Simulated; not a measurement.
Results of a calculation; reference values are marked as such.
All-electron atom: Sr IV in [Ar] 3d9 4s2 4p5 4d1 (not the ground configuration). Code: a radial shooting solver on a logarithmic mesh with Libxc functionals. Model: scalar-relativistic Kohn-Sham, r2SCAN, spin-polarised, spherical densities, finite nucleus; open shells are filled with parallel spins first (spin-orbit coupling, left out, can overturn this in heavy ions); meta-GGA in the generalised Kohn-Sham scheme; Fermi nuclear charge, rms radius 4.224 fm.

Unscreened Slater integrals over Kohn-Sham orbitals (eV). They are taken over the spin-up orbitals.

| integral | value |
|---|---|
| F0(4d,4d) | 12.960 |
| F2(4d,4d) | 6.6427 |
| F4(4d,4d) | 4.3769 |
| F0(4d,4p) | 14.599 |
| F2(4d,4p) | 7.2070 |
| G1(4d,4p) | 8.9037 |
| G3(4d,4p) | 5.4566 |
| F0(4d,4s) | 15.090 |
| G2(4d,4s) | 6.3130 |
| F0(4d,3d) | 17.384 |
| F2(4d,3d) | 3.0402 |
| F4(4d,3d) | 1.2958 |
| G0(4d,3d) | 1.0138 |
| G2(4d,3d) | 1.1123 |
| G4(4d,3d) | 0.82946 |
| F0(4p,4p) | 17.159 |
| F2(4p,4p) | 9.0999 |
| F0(4p,4s) | 18.016 |
| G1(4p,4s) | 12.254 |
| F0(4p,3d) | 22.151 |
| F2(4p,3d) | 5.0321 |
| G1(4p,3d) | 1.6283 |
| G3(4p,3d) | 1.5558 |
| F0(4s,4s) | 19.041 |
| F0(4s,3d) | 24.195 |
| G2(4s,3d) | 2.0040 |
| F0(3d,3d) | 51.210 |
| F2(3d,3d) | 25.058 |
| F4(3d,3d) | 15.884 |

Derived for the open shells (J is the average intra-shell exchange parameter used in DFT+U). 3d: Racah B = F2/49 - 5 F4/441 = 0.3313 eV, C = 35 F4/441 = 1.261 eV, C/B = 3.81, F4/F2 = 0.634, J = (F2 + F4)/14 = 2.924 eV. 4p: J = F2/5 = 1.820 eV. 4d: Racah B = F2/49 - 5 F4/441 = 0.08594 eV, C = 35 F4/441 = 0.3474 eV, C/B = 4.04, F4/F2 = 0.659, J = (F2 + F4)/14 = 0.7871 eV.

Run time: the calculation behind this took 0.22 s of wall time on one thread of Arm Neoverse N1. The host was shared with other jobs.
